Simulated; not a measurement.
Relaxing a trial structure of CHAlBF+

The starting geometry of this gas-phase doublet was optimised with GFN2-xTB.

```yaml
atoms:
  - { symbol: C, position_ang: [0.2847, -0.0921, -0.1847] }
  - { symbol: Al, position_ang: [-0.1791, 1.7692, -0.8671] }
  - { symbol: B, position_ang: [0.1326, 0.6443, 0.9847] }
  - { symbol: F, position_ang: [-0.1775, 1.9528, 1.1301] }
  - { symbol: H, position_ang: [0.5103, -1.0556, -0.6056] }
```

**Question.** Predict what it relaxes into with B3LYP/6-31G*.

**Answer.** 2 bonds break, giving a structure given below by its coordinates. Contacts that open: Al2–B3 (2.19 → 2.89 Å), Al2–F4 (2.01 → 3.98 Å).

The energy falls by 1.41 eV over 14 steps:

```
step  E − E(last) (eV)
   1             1.406
   2             1.291
   4             0.774
   5             0.535
   7             0.083
   8             0.031
  10             0.001
  11             0.000
  13             0.000
  14             0.000
```

Final geometry (Å):

```xyz
5

C     0.1877    0.3042   -0.2803
Al   -0.0714    1.2065   -1.9000
B     0.0690    0.9187    0.9739
F    -0.0553    1.5399    2.0679
H     0.4411   -0.7506   -0.4042
```

The end wasn't checked by frequencies. Open shells are spin-unrestricted. Run with an electronic-structure code, 28 s on 1 thread of Intel(R) Xeon(R) 6975P-C (Granite Rapids), on a shared host.
